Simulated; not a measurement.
Start from `[CH3][AlH][CH2][TeH]` and change one atom or group to get `[CH3][AlH][CH2]CCl`.

PBE0-D4/def2-TZVP geometries, multiplicity 1. Each molecule was computed in one conformer, which needn't be the lowest. `[CH3][AlH][CH2][TeH]` holds a close contact that its SMILES doesn't draw: Te···Al 2.86 Å.

Elements past krypton have def2 core potentials.  Spin–orbit coupling is left out; it splits and shifts lone-pair levels of the heavy atoms by tenths of an eV.

| property | `[CH3][AlH][CH2][TeH]` |
| --- | --- |
| HOMO–LUMO gap (B3LYP/def2-TZVPP) / eV | 5.14 |
| HOMO energy (PBE0/def2-TZVPP) / eV | -6.61 |
| HOMO–LUMO gap (PBE/def2-TZVPP) / eV | 3.74 |
| HOMO–LUMO gap (PBE0/def2-TZVPP) / eV | 5.57 |
| LUMO energy (ωB97M-V/def2-TZVPP) / eV | 0.71 |
| HOMO energy (B3LYP/def2-TZVPP) / eV | -6.40 |

Task: What does the change do to each property? (Best estimate.)

Result: The calculation gave: 
```
                             property  `[CH3][AlH][CH2]CCl`  shift
HOMO–LUMO gap (B3LYP/def2-TZVPP) / eV                  6.03   0.89
   HOMO energy (PBE0/def2-TZVPP) / eV                 -7.67  -1.06
  HOMO–LUMO gap (PBE/def2-TZVPP) / eV                  4.44   0.70
 HOMO–LUMO gap (PBE0/def2-TZVPP) / eV                  6.49   0.92
LUMO energy (ωB97M-V/def2-TZVPP) / eV                  0.36  -0.35
  HOMO energy (B3LYP/def2-TZVPP) / eV                 -7.44  -1.04
```

With PBE0 the HOMO falls by 1.06 eV and the LUMO falls by 0.15 eV, so the gap widens by about 0.91 eV. PBE moves the HOMO by -0.81 eV and ωB97M-V by -1.20 eV.

B3LYP here is the variant with VWN-RPA as its local correlation; programs differ in this.

Positive LUMOs are unbound, so they and the gaps depend on the basis.

Wall times of runs on species here (11 to 13 atoms): PBE0-D4/def2-TZVPP single point (2 runs), 3.4 to 4.2 s each; wB97M-V/def2-TZVPP single point (2 runs), 14 to 16 s each; PBE0-D4/def2-TZVP relaxation (2 runs), 32 to 44 s each. They ran on 4 threads of Arm Neoverse V1. The hosts were shared with other jobs. The program was a development build.
